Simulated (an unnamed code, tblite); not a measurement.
Cost and result up the ladder for Cu(NH3)(SMe) (CH6CuNS) (10 atoms). The state is a singlet with charge 0. Geometry: PBE0-D4/def2-SVP.

```xyz
10

Cu    0.390   -0.670   -0.379
N    -0.607   -2.356   -0.481
H    -1.463   -2.270   -1.032
H    -0.882   -2.703    0.439
H    -0.050   -3.093   -0.918
S     1.552    1.122   -0.314
C     0.433    2.290    0.535
H    -0.501    2.460   -0.022
H     0.952    3.257    0.616
H     0.177    1.964    1.555
```

The unnamed code on 4 threads of Intel Xeon Platinum 8259CL on a shared host; xTB runs through tblite. Times are rough, summed over both states, and most runs start from the orbitals of an earlier one. PBE0-D4/def2-TZVP serves as the yardstick here, not as an exact answer. The other state is a doublet.

The xTB rows come from tblite.

Raw xTB energies of ions are shifted by several eV.

```
                         level  functions  wall time
                      GFN2-xTB         32          -
                      GFN1-xTB         38          -
PBE-D4/def2-TZVP (with forces)        180      4.6 s
             PBE0-D4/def2-TZVP        180      7.3 s
           r2SCAN-D4/def2-TZVP        180      7.3 s
```

(1) Estimate what each level gives for the vertical IE (eV).

Answers

(1) 
```tsv
level	vertical IE (eV)	difference from PBE0-D4/def2-TZVP (eV)
GFN2-xTB	11.70	4.71
GFN1-xTB	12.88	5.89
PBE-D4/def2-TZVP (with forces)	6.93	-0.06
PBE0-D4/def2-TZVP	6.98	0.00
r2SCAN-D4/def2-TZVP	6.90	-0.09
```
